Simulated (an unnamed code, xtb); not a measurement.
PBE against PBE0 for CH7NSi (SMILES NC[SiH3]), multiplicity 1. Each level is taken at its own relaxed geometries (xtb for GFN2-xTB; the unnamed code for the rest; where no basis is named, def2-TZVP; correlated levels with the program's default frozen cores; DFT functionals carry a dispersion term only where D3 is named).

The structure compared is the lowest at PBE0 among those that both levels reach and that pass the checks made (modes over 15 cm⁻¹, clear bonding, no singlet with degenerate open orbitals and, where defined, T1 under 0.022 for singlets or 0.03 for open shells and <S²> within 0.1 of the pure value). Its geometry at PBE0:

```xyz
10

N      0.3406     1.4559     0.2507
C     -0.5448     0.3006     0.3424
Si     0.3290    -1.2440    -0.2907
H      0.5843     1.6489    -0.7124
H     -0.1027     2.2888     0.6176
H     -0.7835     0.1229     1.3967
H     -1.5104     0.4122    -0.1764
H     -0.6222    -2.3890    -0.3237
H      1.4867    -1.5945     0.5714
H      0.8231    -1.0015    -1.6756
```
Charge 0, spin multiplicity 1.

| quantity | GFN2-xTB | PBE | PBE0 | MP2 | PBE − PBE0 |
|---|---|---|---|---|---|
| mean C–H bond (Å) | 1.098 | 1.106 | 1.099 | 1.096 | +0.008 |
| mean C–Si bond (Å) | 1.906 | 1.897 | 1.884 | 1.885 | +0.012 |
| mean N–C bond (Å) | 1.459 | 1.471 | 1.458 | 1.470 | +0.013 |
| mean N–H bond (Å) | 1.015 | 1.022 | 1.012 | 1.014 | +0.010 |
| mean Si–H bond (Å) | 1.464 | 1.497 | 1.488 | 1.480 | +0.009 |
| highest mode (cm⁻¹) | 3408 | 3476 | 3605 | 3595 | -130 |
| harmonic zero-point energy (kcal/mol) | 48.10 | 48.06 | 49.67 | 50.36 | -1.61 |

The ab initio and DFT runs are restricted. MP2 started from a stationary point reached with PBE0/def2-TZVP. Only some starts were tried; other isomers or loose complexes may lie lower. Modes are matched by rank, not by symmetry. 

PBE0 is itself an approximate functional, so these are differences between two approximations. Differences are taken before rounding.
Bonds are judged by distance (1.2 times the sum of covalent radii, 1.32 for bridging hydrogen, 1.5 where pieces are held stiffly; atoms across a flat four-ring of two O, N, S or halogen bridges, and doubly bridged s-block atoms, are not joined).
